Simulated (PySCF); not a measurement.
PySCF job for F3GeH3Si, SMILES [F][Ge]([F])([F])[SiH3], PBE/def2-TZVP. The structure is a stationary point at B3LYP-D3(BJ)/def2-SVP. This is a generated structure with no PubChem entry under its InChIKey; it may be hypothetical.

```python
import numpy as np
from pyscf import gto, scf, dft, lo
from pyscf.data import radii
from pyscf.prop.polarizability import rks as pol

mol = gto.M(
    atom='''
    F     1.37272143   -0.79254109   -1.00149500
    Ge    0.00000000    0.00000000   -0.30337596
    F    -0.00000000    1.58508218   -1.00149500
    F    -1.37272144   -0.79254109   -1.00149500
    Si   -0.00000000   -0.00000000    2.08426339
    H     1.22887739    0.70949270    2.52290277
    H    -0.00000001   -1.41898539    2.52290276
    H    -1.22887740    0.70949269    2.52290276
    ''',
    basis='def2-TZVP',
    charge=0,
    spin=0,
    symmetry=True,
    max_memory=1600,
    verbose=4,
)
mf = dft.RKS(mol, xc='pbe').density_fit(auxbasis='def2-universal-jkfit')
mf.grids.level = 3
mf.conv_tol = 1e-10
mf.max_cycle = 100
mf.kernel()
mf.analyze()

# [left out here: the lines that compute and print the populations, bond orders and multipoles]
```

Log of the run:

```
[...]
MO #123 (A" #45), energy= 2.24859253435124 occ= 0
MO #124 (A" #46), energy= 2.35012412828867 occ= 0
MO #125 (A' #79), energy= 2.36444508615369 occ= 0
MO #126 (A" #47), energy= 2.36444594215267 occ= 0
MO #127 (A' #80), energy= 2.38117427729848 occ= 0
MO #128 (A' #81), energy= 2.47030334183066 occ= 0
MO #129 (A" #48), energy= 2.48300735859022 occ= 0
MO #130 (A' #82), energy= 2.48300800685179 occ= 0
MO #131 (A' #83), energy= 2.61465953687065 occ= 0
MO #132 (A" #49), energy= 2.61466004921228 occ= 0
MO #133 (A' #84), energy= 2.68321559842827 occ= 0
MO #134 (A' #85), energy= 2.71710226152586 occ= 0
MO #135 (A" #50), energy= 2.71710359262894 occ= 0
MO #136 (A' #86), energy= 2.75338442211376 occ= 0
MO #137 (A" #51), energy= 2.75338463422296 occ= 0
MO #138 (A" #52), energy= 3.15640856596067 occ= 0
MO #139 (A' #87), energy= 3.20734329098983 occ= 0
MO #140 (A" #53), energy= 3.20734407323967 occ= 0
MO #141 (A' #88), energy= 3.21518434829407 occ= 0
MO #142 (A" #54), energy= 3.26963092024896 occ= 0
MO #143 (A' #89), energy= 3.26963237793046 occ= 0
MO #144 (A' #90), energy= 3.3032033526305 occ= 0
MO #145 (A" #55), energy= 3.41850000016348 occ= 0
MO #146 (A' #91), energy= 3.41850425110648 occ= 0
MO #147 (A' #92), energy= 3.84043073313424 occ= 0
MO #148 (A" #56), energy= 3.95563458924242 occ= 0
MO #149 (A' #93), energy= 3.95563831674671 occ= 0
MO #150 (A' #94), energy= 4.24001288074028 occ= 0
MO #151 (A' #95), energy= 4.8107029305567 occ= 0
MO #152 (A" #57), energy= 4.81070359629632 occ= 0
MO #153 (A' #96), energy= 5.56429877163021 occ= 0
MO #154 (A" #58), energy= 5.99897458103344 occ= 0
MO #155 (A' #97), energy= 5.99897467717143 occ= 0
MO #156 (A' #98), energy= 6.15489958278877 occ= 0
MO #157 (A" #59), energy= 6.70476583908823 occ= 0
MO #158 (A" #60), energy= 6.7152015964728 occ= 0
MO #159 (A' #99), energy= 6.71521551672254 occ= 0
MO #160 (A" #61), energy= 6.72935573297918 occ= 0
MO #161 (A' #100), energy= 6.72936529227226 occ= 0
MO #162 (A" #62), energy= 6.73238175981863 occ= 0
MO #163 (A' #101), energy= 6.732411508783 occ= 0
MO #164 (A" #63), energy= 6.73250157063727 occ= 0
MO #165 (A' #102), energy= 6.73388546140376 occ= 0
MO #166 (A' #103), energy= 6.73517099977552 occ= 0
MO #167 (A" #64), energy= 6.73524304038579 occ= 0
MO #168 (A' #104), energy= 6.75695939058409 occ= 0
MO #169 (A' #105), energy= 6.77244342407382 occ= 0
MO #170 (A' #106), energy= 6.78119855444318 occ= 0
MO #171 (A" #65), energy= 6.78124279830554 occ= 0
MO #172 (A" #66), energy= 6.79224333046464 occ= 0
MO #173 (A" #67), energy= 6.80530384128896 occ= 0
MO #174 (A' #107), energy= 6.8053533534188 occ= 0
MO #175 (A' #108), energy= 6.82899287540197 occ= 0
MO #176 (A" #68), energy= 6.83460851809811 occ= 0
MO #177 (A' #109), energy= 6.83465405396823 occ= 0
MO #178 (A" #69), energy= 8.09394063911749 occ= 0
MO #179 (A" #70), energy= 8.11336787734754 occ= 0
MO #180 (A' #110), energy= 8.11345088760073 occ= 0
MO #181 (A' #111), energy= 8.14896762491204 occ= 0
MO #182 (A" #71), energy= 8.14900746942268 occ= 0
MO #183 (A' #112), energy= 8.18687708092546 occ= 0
MO #184 (A" #72), energy= 8.3497777715809 occ= 0
MO #185 (A' #113), energy= 8.35706303141038 occ= 0
MO #186 (A" #73), energy= 8.35706459452983 occ= 0
MO #187 (A' #114), energy= 8.37445288201807 occ= 0
MO #188 (A" #74), energy= 8.45296842684641 occ= 0
MO #189 (A' #115), energy= 8.4530574906145 occ= 0
MO #190 (A' #116), energy= 8.67581610137442 occ= 0
MO #191 (A" #75), energy= 8.74939282350383 occ= 0
MO #192 (A' #117), energy= 8.7494486480359 occ= 0
MO #193 (A' #118), energy= 10.3671141338606 occ= 0
MO #194 (A' #119), energy= 56.3681863370771 occ= 0
MO #195 (A" #76), energy= 56.5311408546044 occ= 0
MO #196 (A' #120), energy= 56.5311419185946 occ= 0
 ** Mulliken pop on meta-lowdin orthogonal AOs  **
 ** Mulliken pop  **
pop of  0 F 1s            1.99995
pop of  0 F 2s            1.87591
pop of  0 F 3s            0.00238
pop of  0 F 4s            0.00046
pop of  0 F 5s            0.00004
pop of  0 F 2px           1.79721
pop of  0 F 2py           1.88049
pop of  0 F 2pz           1.89527
pop of  0 F 3px           0.00080
pop of  0 F 3py           0.00118
pop of  0 F 3pz           0.00236
pop of  0 F 4px           0.00040
pop of  0 F 4py           0.00021
pop of  0 F 4pz           0.00013
pop of  0 F 3dxy          0.00162
pop of  0 F 3dyz          0.00065
pop of  0 F 3dz^2         0.00078
pop of  0 F 3dxz          0.00143
pop of  0 F 3dx2-y2       0.00127
pop of  0 F 4dxy          0.00029
pop of  0 F 4dyz          0.00011
pop of  0 F 4dz^2         0.00012
pop of  0 F 4dxz          0.00025
pop of  0 F 4dx2-y2       0.00020
pop of  0 F 4f-3          0.00004
pop of  0 F 4f-2          0.00004
pop of  0 F 4f-1          0.00001
pop of  0 F 4f+0          0.00002
pop of  0 F 4f+1          0.00002
pop of  0 F 4f+2          0.00002
pop of  0 F 4f+3          0.00003
pop of  1 Ge 1s           1.99998
pop of  1 Ge 2s           1.99965
pop of  1 Ge 3s           1.99887
pop of  1 Ge 4s           1.05549
pop of  1 Ge 5s           0.01114
pop of  1 Ge 6s           0.00107
pop of  1 Ge 2px          1.99995
pop of  1 Ge 2py          1.99995
pop of  1 Ge 2pz          1.99995
pop of  1 Ge 3px          1.99976
pop of  1 Ge 3py          1.99976
pop of  1 Ge 3pz          1.99977
pop of  1 Ge 4px          0.42245
pop of  1 Ge 4py          0.42245
pop of  1 Ge 4pz          0.68648
pop of  1 Ge 5px          0.01553
pop of  1 Ge 5py          0.01553
pop of  1 Ge 5pz          0.01688
pop of  1 Ge 6px          0.00017
pop of  1 Ge 6py          0.00017
pop of  1 Ge 6pz          0.00045
pop of  1 Ge 3dxy         1.99931
pop of  1 Ge 3dyz         1.99903
pop of  1 Ge 3dz^2        1.99931
pop of  1 Ge 3dxz         1.99903
pop of  1 Ge 3dx2-y2      1.99931
pop of  1 Ge 4dxy         0.00746
pop of  1 Ge 4dyz         0.00431
pop of  1 Ge 4dz^2        0.00918
pop of  1 Ge 4dxz         0.00431
pop of  1 Ge 4dx2-y2      0.00746
pop of  1 Ge 5dxy         0.00246
pop of  1 Ge 5dyz         0.00174
pop of  1 Ge 5dz^2        0.00468
pop of  1 Ge 5dxz         0.00174
pop of  1 Ge 5dx2-y2      0.00246
pop of  1 Ge 6dxy         0.00042
pop of  1 Ge 6dyz         0.00093
pop of  1 Ge 6dz^2        0.00060
pop of  1 Ge 6dxz         0.00093
pop of  1 Ge 6dx2-y2      0.00042
pop of  1 Ge 4f-3         0.00094
pop of  1 Ge 4f-2         0.00079
pop of  1 Ge 4f-1         0.00122
pop of  1 Ge 4f+0         0.00110
pop of  1 Ge 4f+1         0.00122
pop of  1 Ge 4f+2         0.00079
pop of  1 Ge 4f+3         0.00281
pop of  2 F 1s            1.99995
pop of  2 F 2s            1.87591
pop of  2 F 3s            0.00238
pop of  2 F 4s            0.00046
pop of  2 F 5s            0.00004
pop of  2 F 2px           1.92213
pop of  2 F 2py           1.75557
pop of  2 F 2pz           1.89527
pop of  2 F 3px           0.00137
pop of  2 F 3py           0.00061
pop of  2 F 3pz           0.00236
pop of  2 F 4px           0.00011
pop of  2 F 4py           0.00049
pop of  2 F 4pz           0.00013
pop of  2 F 3dxy          0.00109
pop of  2 F 3dyz          0.00182
pop of  2 F 3dz^2         0.00078
pop of  2 F 3dxz          0.00026
pop of  2 F 3dx2-y2       0.00180
pop of  2 F 4dxy          0.00016
pop of  2 F 4dyz          0.00032
pop of  2 F 4dz^2         0.00012
pop of  2 F 4dxz          0.00004
pop of  2 F 4dx2-y2       0.00033
pop of  2 F 4f-3          0.00004
pop of  2 F 4f-2          0.00001
pop of  2 F 4f-1          0.00003
pop of  2 F 4f+0          0.00002
pop of  2 F 4f+1          0.00000
pop of  2 F 4f+2          0.00005
pop of  2 F 4f+3          0.00003
pop of  3 F 1s            1.99995
pop of  3 F 2s            1.87591
pop of  3 F 3s            0.00238
pop of  3 F 4s            0.00046
pop of  3 F 5s            0.00004
pop of  3 F 2px           1.79721
pop of  3 F 2py           1.88049
pop of  3 F 2pz           1.89527
pop of  3 F 3px           0.00080
pop of  3 F 3py           0.00118
pop of  3 F 3pz           0.00236
pop of  3 F 4px           0.00040
pop of  3 F 4py           0.00021
pop of  3 F 4pz           0.00013
pop of  3 F 3dxy          0.00162
pop of  3 F 3dyz          0.00065
pop of  3 F 3dz^2         0.00078
pop of  3 F 3dxz          0.00143
pop of  3 F 3dx2-y2       0.00127
pop of  3 F 4dxy          0.00029
pop of  3 F 4dyz          0.00011
pop of  3 F 4dz^2         0.00012
pop of  3 F 4dxz          0.00025
pop of  3 F 4dx2-y2       0.00020
pop of  3 F 4f-3          0.00004
pop of  3 F 4f-2          0.00004
pop of  3 F 4f-1          0.00001
pop of  3 F 4f+0          0.00002
pop of  3 F 4f+1          0.00002
pop of  3 F 4f+2          0.00002
pop of  3 F 4f+3          0.00003
pop of  4 Si 1s           1.99998
pop of  4 Si 2s           1.99955
pop of  4 Si 3s           1.14113
pop of  4 Si 4s           0.00394
pop of  4 Si 5s           0.00027
pop of  4 Si 2px          1.99979
pop of  4 Si 2py          1.99979
pop of  4 Si 2pz          1.99977
pop of  4 Si 3px          0.87975
pop of  4 Si 3py          0.87975
pop of  4 Si 3pz          0.83845
pop of  4 Si 4px          0.01092
pop of  4 Si 4py          0.01092
pop of  4 Si 4pz          0.00918
pop of  4 Si 5px          0.00026
pop of  4 Si 5py          0.00026
pop of  4 Si 5pz          0.00033
pop of  4 Si 6px          0.00006
pop of  4 Si 6py          0.00006
pop of  4 Si 6pz          0.00002
pop of  4 Si 3dxy         0.00612
pop of  4 Si 3dyz         0.00100
pop of  4 Si 3dz^2        0.01181
pop of  4 Si 3dxz         0.00100
pop of  4 Si 3dx2-y2      0.00612
pop of  4 Si 4dxy         0.00117
pop of  4 Si 4dyz         0.00125
pop of  4 Si 4dz^2        0.00081
pop of  4 Si 4dxz         0.00125
pop of  4 Si 4dx2-y2      0.00117
pop of  4 Si 4f-3         0.00104
pop of  4 Si 4f-2         0.00010
pop of  4 Si 4f-1         0.00016
pop of  4 Si 4f+0         0.00148
pop of  4 Si 4f+1         0.00016
pop of  4 Si 4f+2         0.00010
pop of  4 Si 4f+3         0.00000
pop of  5 H 1s            1.02521
pop of  5 H 2s            0.00438
pop of  5 H 3s            0.00045
pop of  5 H 2px           0.00236
pop of  5 H 2py           0.00080
pop of  5 H 2pz           0.00033
pop of  6 H 1s            1.02521
pop of  6 H 2s            0.00438
pop of  6 H 3s            0.00045
pop of  6 H 2px           0.00002
pop of  6 H 2py           0.00314
pop of  6 H 2pz           0.00033
pop of  7 H 1s            1.02521
pop of  7 H 2s            0.00438
pop of  7 H 3s            0.00045
pop of  7 H 2px           0.00236
pop of  7 H 2py           0.00080
pop of  7 H 2pz           0.00033
 [note: PySCF takes these on meta-Lowdin orbitals]
 ** Mulliken atomic charges  **
charge of    0F =     -0.46368
charge of    1Ge =      1.30057
charge of    2F =     -0.46368
charge of    3F =     -0.46368
charge of    4Si =      0.19108
charge of    5H =     -0.03354
charge of    6H =     -0.03354
charge of    7H =     -0.03354
Dipole moment(X, Y, Z, Debye):  0.00000,  0.00001,  3.95686
Mulliken charges [-0.3181  0.9306 -0.3181 -0.3181 -0.0468  0.0235  0.0235  0.0235] spin [0. 0. 0. 0. 0. 0. 0. 0.]
lowdin charges [-0.1014  0.2117 -0.1014 -0.1014  0.1207 -0.0094 -0.0094 -0.0094] spin [0. 0. 0. 0. 0. 0. 0. 0.]
meta_lowdin charges [-0.4637  1.3006 -0.4637 -0.4637  0.1911 -0.0335 -0.0335 -0.0335] spin [0. 0. 0. 0. 0. 0. 0. 0.]
IAO charges [-0.4861  1.3757 -0.4861 -0.4861  0.2683 -0.0619 -0.0619 -0.0619] spin [0. 0. 0. 0. 0. 0. 0. 0.]
bond order F1-Ge2: Mayer 1.007, Wiberg (Lowdin) 1.529
bond order Ge2-F3: Mayer 1.007, Wiberg (Lowdin) 1.529
bond order Ge2-F4: Mayer 1.007, Wiberg (Lowdin) 1.529
bond order Ge2-Si5: Mayer 0.895, Wiberg (Lowdin) 1.092
bond order Si5-H6: Mayer 0.931, Wiberg (Lowdin) 0.954
bond order Si5-H7: Mayer 0.931, Wiberg (Lowdin) 0.954
bond order Si5-H8: Mayer 0.931, Wiberg (Lowdin) 0.954
dipole / D [0.     0.     3.9569] traceless quadrupole (Buckingham) / D A [[-2.5696 -0.      0.    ]
 [-0.     -2.5696  0.    ]
 [ 0.      0.      5.1392]]
ESP charges [-0.2599  0.6828 -0.2597 -0.2599 -0.0294  0.042   0.0422  0.042 ]
Isotropic polarizability 56.8849463768
Polarizability anisotropy 16.3199409649
```

The run converged.

Cost: about 100 core-seconds (a rough figure).
